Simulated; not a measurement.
Reaction (redistribution): `C[SiH2][Zn][F]` + `BOCCO` → `BOC[SiH2]C` + `O[CH2][Zn][F]`

Gas-phase electronic energies from the program, PBE0-D4/def2-TZVP geometries. CBS: MP2 limit from def2 TZ/QZ plus the TZ coupled-cluster correction, frozen cores. DFT in def2-TZVPP. Scalar relativity is left out up to krypton. One conformer a species, not always the lowest.

```json
{"level": "PBE", "ΔE (kJ/mol)": "58.7"}
{"level": "MP2/CBS(def2)", "ΔE (kJ/mol)": "55.9"}
```

What does CCSD(T)/CBS give? (Estimate.)

Computed: +60.8 kJ/mol. The listed levels differ from it by -2.1, -4.9 kJ/mol.

Largest T1 diagnostic among the species: 0.016.

From PBE to PBE0 (25 % exact exchange), in def2-TZVPP and without D4, ΔE moves by +7.0 kJ/mol. In def2-TZVPP, CCSD(T) changes the Hartree–Fock value by −16.5 kJ/mol (the triples alone add −2.0 kJ/mol) and MP2 by −21.5 kJ/mol. The D4 term adds −3.2 kJ/mol with B3LYP and −1.8 kJ/mol with PBE0; it sums over pairs of atoms, weighted by their polarisabilities, and B3LYP, whose exchange is more repulsive, gets the larger term.

CCSD(T)/CBS has its own doubt, a few kJ/mol, so smaller differences from it don't rank the levels.

B3LYP here is the variant with VWN-RPA as its local correlation; programs differ in this.

Wall-clock times of runs on species here (7 to 14 atoms): PBE0-D4/def2-TZVPP single point (4 runs), 1.1 to 3.8 s each; CCSD(T)/def2-TZVPP single point (2 runs), 2.9 to 4.8 min each. They ran on 4 threads of various AMD EPYC and Arm Neoverse processors (where recorded). Some hosts were shared, and the program was a development build.
